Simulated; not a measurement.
All-electron atom: Tb50+ in [He] 2s2 2p5.5 3s2 3p3 4f0.5 (fractional occupations, a model configuration).

Method: scalar-relativistic Kohn-Sham, SCAN, spin-polarised, spherical densities, finite nucleus; open shells are filled with parallel spins first (spin-orbit coupling, left out, can overturn this in heavy ions); meta-GGA in the generalised Kohn-Sham scheme; Fermi nuclear charge, rms radius 5.06 fm; computed with a radial shooting solver on a logarithmic mesh with Libxc functionals.

Energy parts (Ry):
part                       energy
total                 -18092.6843
kinetic                19801.7750
electron-nucleus      -39571.2281
Hartree                 1943.2486
exchange-correlation    -266.4798

Orbitals (lengths in bohr, moments of r in powers of bohr; <r^-3> diverges for s and p1/2; r(90%) holds 90 % of the orbital's charge):
orbital,occ.,eigenvalue (Ry),<r^-3>,r(90%),<r>
1s up,1,-4087.761,-,0.0389,0.02150
1s down,1,-4086.346,-,0.0389,0.02149
2s up,1,-889.6323,-,0.139,0.09007
2s down,1,-888.1920,-,0.139,0.09006
2p up,3,-821.7978,12520,0.129,0.07938
2p down,2.5,-819.8637,12500,0.129,0.07942
3s up,1,-353.6697,-,0.316,0.2178
3s down,1,-350.2123,-,0.317,0.2184
3p up,3,-332.7122,3315,0.314,0.2123
4f up,0.5,-163.5183,57.20,0.495,0.3403

The highest occupied level is 4f up at -2224.8 eV. Spin moment in Bohr magnetons: 4.

Empty levels of this run are not shown, since the potential may be unsettled where no density lies.

The calculation behind this needed 0.09 s of wall time on one thread (processor not recorded).
